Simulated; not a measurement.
Results of a calculation; reference values are marked as such.
Question: The mean radii <r> (bohr) of the occupied orbitals of an atom or ion are listed with their occupations. Level of theory: scalar-relativistic Kohn-Sham, PBE, spin-polarised, spherical densities, point nucleus (a radial shooting solver on a logarithmic mesh with Libxc functionals).

| orbital | occ. | <r> |
|---|---|---|
| 1s down | 1 | 0.01119 |
| 1s up | 1 | 0.01119 |
| 2s up | 1 | 0.04696 |
| 2s down | 1 | 0.04696 |
| 2p up | 3 | 0.04577 |
| 2p down | 3 | 0.04577 |
| 3s up | 1 | 0.1218 |
| 3s down | 1 | 0.1218 |
| 3p up | 3 | 0.1295 |
| 3p down | 3 | 0.1295 |
| 3d up | 5 | 0.1187 |
| 3d down | 5 | 0.1187 |
| 4s up | 1 | 0.2609 |
| 4s down | 1 | 0.2609 |
| 4p up | 3 | 0.2876 |
| 4p down | 3 | 0.2876 |
| 4d up | 5 | 0.2969 |
| 4d down | 5 | 0.2969 |
| 4f up | 7 | 0.2851 |
| 4f down | 7 | 0.2851 |
| 5s up | 1 | 0.5242 |
| 5s down | 1 | 0.5242 |
| 5p up | 3 | 0.5998 |
| 5p down | 3 | 0.5998 |
| 5d up | 5 | 0.6882 |
| 5d down | 5 | 0.6881 |
| 6s up | 1 | 1.140 |
| 6s down | 1 | 1.137 |
| 6p up | 3 | 1.465 |
| 6p down | 3 | 1.456 |
| 5f up | 7 | 0.9447 |
| 5f down | 7 | 0.9394 |
| 7s up | 1 | 3.241 |
| 7s down | 1 | 3.321 |
| 6d up | 2 | 2.804 |

Name the element and its charge. Open shells, if any, are filled with parallel spins first.

Answer: Z = 104, rutherfordium, charge 0: Rf in [Rn] 5f14 6d2 7s2. The 1s radius gives Z: for a bare nucleus <r> = (2 gamma + 1)/(2Z) with gamma = sqrt(1 - (Z/c)^2), 0.01107 bohr for Z = 104, and screening makes it slightly larger (0.01119 here). The occupations add up to 104, and the charge is Z minus that.

The run behind this needed 0.42 s (wall time) on one thread (processor not recorded).
